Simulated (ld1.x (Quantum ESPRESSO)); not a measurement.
## V: TM pseudisation with revPBE, scalar-relativistic reference atom.

V (Z = 23), norm-conserving Troullier–Martins (Kleinman–Bylander form), made with ld1.x (Quantum ESPRESSO) 7.5 (revPBE, scalar-relativistic). Core [Ne], reference 3s2 3p6 3d3 4s1 4p1. Waves: 3s (bound): rc 0.85 bohr; 3p (bound): rc 1.15 bohr; 3d (bound): rc 2.30 bohr. Local part: the d channel. Core correction: a·sin(br)/r model core inside 0.55 bohr.

Occupied shells without a wave of their own: 4p, 4s. They enter only through the test configuration that unscreens the potential, and ld1.x also counts them in the model core charge.

**Question.** Estimate the cutoffs (Ry, on a coarse ladder) from which the occupation-weighted sum of valence levels, in a spherical-Bessel basis at the reference potential, stays within 10 and 1 mRy of its value at 400 Ry.

**Answer.** 140 Ry and 260 Ry.

**Question.** What does a ghost test show?

**Answer.** No extra level below or beside the all-electron valence levels (s, p, d, f tested).

**Question.** Which valence shell sets the plane-wave cutoff?

**Answer.** 3s: its level needs 180 Ry to come within 1 mRy, against 140 Ry for 4s.

**Question.** Tests: 3s2 3p6 3d3 4s2 4p0; 3s2 3p6 3d3 4s1 4p0; 3s2 3p6 3d3 4s0 4p0; 3s2 3p5 3d3 4s2 4p0; 3s2 3p6 3d3.5 4s1.5 4p0; 3s1 3p6 3d3 4s2 4p0; 3s2 3p6 3d1 4s0 4p0. Which has the largest error in its energy relative to the reference configuration, and how large is it?

**Answer.** 3s2 3p6 3d1 4s0 4p0, with +1667 meV (all-electron minus pseudo) on +93.08 eV.

ld1.x takes every shell without a wave as core, so the model core holds the 4p, 4s electrons as well and exchange and correlation see them twice. This cancels in the reference configuration, but the file is broken for other ones, and its errors say nothing about a proper core correction.

Time and hardware: the calculation behind this took 1.5 s on one thread (processor not recorded).
